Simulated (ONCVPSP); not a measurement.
**Fr: excitation energies, all-electron against ONCV**

```json
{"Element": "francium (Fr)", "Generator": "ONCVPSP 4.0.1", "Type": "optimised norm-conserving Vanderbilt (ONCV)", "Functional": "LDA (Perdew-Wang 92)", "Relativity": "scalar-relativistic", "Frozen core": "[Xe] 4f14 5d10", "Valence charge": "9", "Reference configuration": "6s2 6p6 6d1", "Partial waves": "6s: rc 2.65 bohr, ncon 4, nbas 7, qcut 4.6 1/bohr, local; 6p: rc 3.15 bohr, ncon 4, nbas 9, qcut 5.1 1/bohr, 3 projectors, debl 1 Ha; 6d: rc 4.00 bohr, ncon 4, nbas 8, qcut 2.6 1/bohr, 2 projectors, debl 3.2 Ha", "Local potential": "the s channel", "Core correction": "Teter function fitted to the true core (icmod 2), fcfact 0.65"}
```

Energies are relative to the spin-unpolarised reference configuration 6s2 6p6 6d1; without spin polarisation the order of configurations can differ from experiment. Not all tests gave a result: 1 of 4 tests not solved or not reliable.

```json
{"valence configuration": "6s2 6p6 6d0 7s1", "charge": "0", "ΔE all-electron (eV)": "-1.992", "error AE − PS (meV)": "+280"}
{"valence configuration": "6s2 6p6 6d0", "charge": "+1", "ΔE all-electron (eV)": "2.199", "error AE − PS (meV)": "+1.2"}
{"valence configuration": "6s2 6p6 6d0 7s0.5", "charge": "+0.5", "ΔE all-electron (eV)": "-0.366", "error AE − PS (meV)": "+183"}
```

Levels in the configuration 6s2 6p6 6d0:

| level | all-electron (eV) | pseudo (eV) |
| --- | --- | --- |
| 6s | -34.049 | -34.031 |
| 6p | -17.607 | -17.600 |

Note: no bound ghost flagged; GHOST(+) flagged for d at 77.9 eV.

Timing: the ONCVPSP run behind this took 5 s of wall time on one thread (processor not recorded).
